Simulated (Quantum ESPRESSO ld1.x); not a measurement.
The numbers below are computed, except where a source is named.
Q: Ra IV, 85 electrons, occupied as [Hg] 6p5. Code: ld1.x of Quantum ESPRESSO 7.5. Model: Dirac Kohn-Sham, PW91, spin-unpolarised, spherical densities, point nucleus; open shells fill j = l - 1/2 first.

Spin-orbit splittings of the eigenvalues, e(l+1/2) - e(l-1/2), with zeta = 2 splitting/(2l+1) and mean radii in bohr:

shell  occ.  splitting (eV)  zeta (eV)  <r> j=l-1/2  <r> j=l+1/2
2p        6            3077       2052      0.04920      0.05890
3p        6           700.5      467.0       0.1480       0.1655
3d       10           145.2      58.07       0.1431       0.1484
4p        6           178.4      118.9       0.3429       0.3786
4d       10           33.11      13.24       0.3779       0.3888
4f       14           8.233      2.352       0.3850       0.3906
5p        6           39.18      26.12       0.7677       0.8489
5d       10           5.574      2.230       0.9771        1.008
5f        0          0.3809     0.1088        1.892        1.936
6p        5               ?          ?        1.850        2.060
6d        0          0.5880     0.2352        2.816        2.893
7p        0           1.434     0.9562        4.050        4.353

Estimate the 6p splitting.

A: 6.237 eV (zeta = 4.158 eV).

The calculation behind this took 0.92 s of wall time on one thread (processor not recorded).
